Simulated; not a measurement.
In(H2S)Me3 (C₃H₁₁InS). Total charge 0; singlet. Geometry r2SCAN-D4/def2-SVP, basis def2-TZVP.

```tsv
run	HOMO (eV)	LUMO (eV)
A	-6.31	-0.67
B	-6.70	-0.28
C	-5.81	-1.13
D	-6.86	-0.11
E	-5.77	-1.01
F	-5.56	-1.30
```

In the def2 sets In takes a core potential; there is no spin–orbit coupling. HSE06 is defined as in plane-wave codes, on full-range PBE exchange.

Question: The runs used B97M-V, HSE06, PBE, PBE0, r2SCAN, r2SCAN0. Estimate which is which.

Answer: A HSE06 (range-separated); B PBE0 (25 % exact exchange); C B97M-V (0 % exact exchange); D r2SCAN0 (25 % exact exchange); E r2SCAN (0 % exact exchange); F PBE (0 % exact exchange). Exact exchange lowers occupied and raises empty levels; among semilocal functionals meta-GGAs tend to open the gap a little, and such runs are hard to tell apart. The gap grows from 4.26 eV (PBE) to 6.75 eV (r2SCAN0).

Cost: 6 timed runs behind this (inputs of 16 atoms) took 4.8 to 15 s of wall time each (median 7.5 s), on 2 threads of AMD EPYC 7R13. The hosts were shared, so the times are rough. The program was a development build.
